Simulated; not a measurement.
The numbers below are computed, except where a source is named.
All-electron atom: Cm in [Rn] 5f7 6d1 7s2. Level of theory: scalar-relativistic Kohn-Sham, PBE, spin-polarised, spherical densities, finite nucleus; open shells are filled with parallel spins first (spin-orbit coupling, left out, can overturn this in heavy ions); Fermi nuclear charge, rms radius 5.8153 fm (a radial shooting solver on a logarithmic mesh with Libxc functionals).

Unscreened Slater integrals over Kohn-Sham orbitals (hartree). They are taken over the spin-up orbitals. Empty in this configuration: 7p.

integral       value
F0(6d,6d)    0.29912
F2(6d,6d)    0.14983
F4(6d,6d)   0.096900
F0(6d,7s)    0.26094
G2(6d,7s)    0.10539
F0(6d,5f)    0.38617
F2(6d,5f)    0.11361
F4(6d,5f)   0.058273
G1(6d,5f)   0.063976
G3(6d,5f)   0.046885
G5(6d,5f)   0.035018
F0(6d,6p)    0.37000
F2(6d,6p)    0.15851
G1(6d,6p)    0.16317
G3(6d,6p)    0.10121
F0(6d,7p)    0.18937
F2(6d,7p)   0.069362
G1(6d,7p)   0.053445
G3(6d,7p)   0.036171
F0(7s,7s)    0.23989
F0(7s,5f)    0.30540
G3(7s,5f)   0.016501
F0(7s,6p)    0.29689
G1(7s,6p)   0.027746
F0(7s,7p)    0.18291
G1(7s,7p)   0.092524
F0(5f,5f)    0.75247
F2(5f,5f)    0.37113
F4(5f,5f)    0.24131
F6(5f,5f)    0.17678
F0(5f,6p)    0.60548
F2(5f,6p)    0.26935
G2(5f,6p)    0.18020
G4(5f,6p)    0.13237
F0(5f,7p)    0.20431
F2(5f,7p)   0.025873
G2(5f,7p)  0.0060327
G4(5f,7p)  0.0053346
F0(6p,6p)    0.53897
F2(6p,6p)    0.29391
F0(6p,7p)    0.20118
F2(6p,7p)   0.037067
G0(6p,7p)  0.0056769
G2(6p,7p)  0.0076899
F0(7p,7p)    0.15581
F2(7p,7p)   0.082702

Derived for the open shells (J is the average intra-shell exchange parameter used in DFT+U). 5f: F4/F2 = 0.650, F6/F2 = 0.476, J = (286 F2 + 195 F4 + 250 F6)/6435 = 0.03068 hartree. 6d: Racah B = F2/49 - 5 F4/441 = 0.001959 hartree, C = 35 F4/441 = 0.007690 hartree, C/B = 3.93, F4/F2 = 0.647, J = (F2 + F4)/14 = 0.01762 hartree.

Time and hardware: the run behind this took 0.49 s of wall time on one thread (processor not recorded).
